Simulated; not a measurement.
Ho3+, 64 electrons, occupied as [Xe] 4f9 6s1 (not the ground configuration). Method: Dirac Kohn-Sham, BLYP, spin-unpolarised, spherical densities, finite nucleus; open shells are shared between the two j in proportion to 2j + 1; Fermi nuclear charge, rms radius 5.2022 fm; computed with a radial shooting solver on a logarithmic mesh with Libxc functionals.

Unscreened Slater integrals over Kohn-Sham orbitals (hartree). Large and small components are both included.

F0(6s1/2,6s1/2): 0.31052
F0(6s1/2,4f7/2): 0.40362
G3(6s1/2,4f7/2): 0.017222
F0(6s1/2,4f5/2): 0.40399
G3(6s1/2,4f5/2): 0.016951
F0(6s1/2,5p3/2): 0.37683
G1(6s1/2,5p3/2): 0.036691
F0(4f7/2,4f7/2): 1.2327
F2(4f7/2,4f7/2): 0.58672
F4(4f7/2,4f7/2): 0.36824
F6(4f7/2,4f7/2): 0.26495
F0(4f7/2,4f5/2): 1.2404
F2(4f7/2,4f5/2): 0.59057
F4(4f7/2,4f5/2): 0.37070
G2(4f7/2,4f5/2): 0.58900
G4(4f7/2,4f5/2): 0.36976
G6(4f7/2,4f5/2): 0.26607
F0(4f7/2,5p3/2): 0.75460
F2(4f7/2,5p3/2): 0.25292
G2(4f7/2,5p3/2): 0.12255
G4(4f7/2,5p3/2): 0.096658
F0(4f5/2,4f5/2): 1.2482
F2(4f5/2,4f5/2): 0.59455
F4(4f5/2,4f5/2): 0.37326
F0(4f5/2,5p3/2): 0.75631
F2(4f5/2,5p3/2): 0.25090
G2(4f5/2,5p3/2): 0.11964
G4(4f5/2,5p3/2): 0.094713
F0(5p3/2,5p3/2): 0.62430
F2(5p3/2,5p3/2): 0.33751

The calculation behind this took 0.23 s of wall time on one thread (processor not recorded).
